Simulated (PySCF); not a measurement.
## Computed properties of Ga(H)(F)2(OH2) (F2GaH3O), SMILES O.[F][GaH][F] (of its parts, which are bonded in the computed structure), neutral, multiplicity 1

Ga(H)(F)2(OH2) (F2GaH3O), SMILES O.[F][GaH][F] (of its parts, which are bonded in the computed structure), neutral, multiplicity 1. Geometry optimised at B3LYP-D3(BJ)/def2-SVP. One conformer was computed; it need not be the lowest. All values are computed for the isolated molecule unless a solvent is named; none is compared with measurement here.

**Structure.** The optimised structure has Cs symmetry. All 15 harmonic modes at B3LYP-D3(BJ)/def2-SVP (PySCF) are real, so it is a minimum.

**Vibrations.** The strongest infrared lines (harmonic, unscaled, degenerate partners summed) lie at 629 cm⁻¹ (266 km/mol, H 61 %, F 24 %, O 14 %), 3785 cm⁻¹ (167 km/mol, H 93 %), 669 cm⁻¹ (140 km/mol, F 61 %, H 22 %, Ga 15 %). The softest mode is at 96 cm⁻¹ and the zero-point energy is 23.0 kcal/mol.

**Electronic structure.** ωB97X/def2-TZVP (PySCF) places the frontier levels at -12.11 and 1.86 eV, a gap of 13.97 eV, and gives a dipole moment of 2.94 D and a mean polarisability of 31.2 bohr³.

**Excitations.** TDDFT-PBE0/def2-SVPD (PySCF) has S1 at 8.15 eV (152 nm, f = 0.111, bright); the most intense of the 10 singlets computed lies at 8.73 eV (f = 0.18). T1 (TDA) is at 7.29 eV. No vertical singlet excitation falls in the visible range (under 3.1 eV).

**NMR.** GIAO shifts at B3LYP/pcSseg-1 (PySCF) (non-relativistic, atoms alike by connectivity averaged): ¹H from 3.5 to 5.1 ppm against TMS; ¹⁹F at -177.9 ppm against CFCl3.
